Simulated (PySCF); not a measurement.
PySCF calculation with geometry from GFN2-xTB and PBE0/pcSseg-1 with gauge-including orbitals; no relativistic terms, equivalent nuclei averaged, in vacuum, one computed conformer.

Referencing at the same level of theory: ¹H (31.72 ppm), ¹³C (186.93 ppm) vs TMS. Shifts are as computed. Against solution values, carbons near 30 ppm lie about +3 ppm off and those near 130 ppm about +5 ppm; carbons on Cl a further +6 ppm. Of 1309 compounds with measured shifts, 239 miss one by over three times the rms of a fit or turn the order of signals round; such compounds aren't used in these exercises. Carbons bonded to Cl come out too deshielded.

Task: Order these molecules by the shift of their most deshielded carbon, lowest δ first.
A. O=C[SiH2]CC(Cl)(Cl)Cl
B. C=C[Si@@H](Cl)[SiH2]F
C. C/C(C=O)=N\[SiH2][SiH2]O[SiH3]

Result: B (145.0 ppm, alkene CH), C (198.7 ppm, aldehyde carbonyl carbon), A (244.2 ppm, carbonyl carbon).

Task: Order these molecules by the shift of their most deshielded carbon-bound hydrogen, lowest δ first.
A. O=C[SiH2]CC(Cl)(Cl)Cl
B. C=C[Si@@H](Cl)[SiH2]F
C. O=C[C@H]([SiH3])C(Cl)(Cl)Cl
D. C/C(C=O)=N\[SiH2][SiH2]O[SiH3]

Result: B (6.67 ppm, hydrogen on an alkene CH), D (9.26 ppm, hydrogen on an aldehyde carbonyl carbon), C (10.02 ppm, hydrogen on an aldehyde carbonyl carbon), A (12.30 ppm, hydrogen on a carbonyl carbon).

Task: How many ¹³C and ¹H signals does each give (equivalence by symmetry and fast rotation, but not about amide C–N or C=N bonds)? `C/C(C=O)=N\[SiH2][SiH2]O[SiH3]`, `O=C[C@H]([SiH3])C(Cl)(Cl)Cl`, `C=C[Si@@H](Cl)[SiH2]F`, `O=C[SiH2]CC(Cl)(Cl)Cl`

Result: C/C(C=O)=N\[SiH2][SiH2]O[SiH3]: 3 C, 5 H; O=C[C@H]([SiH3])C(Cl)(Cl)Cl: 3 C, 3 H; C=C[Si@@H](Cl)[SiH2]F: 2 C, 6 H; O=C[SiH2]CC(Cl)(Cl)Cl: 3 C, 3 H.

Run times: 4 timed runs behind this (PBE0/pcSseg-1 NMR shielding; inputs of 12 to 20 atoms) needed 31 s to 2.3 min of wall time each, on one thread of Arm Neoverse N1 or Arm Neoverse V2. The hosts were shared, so the times are rough.
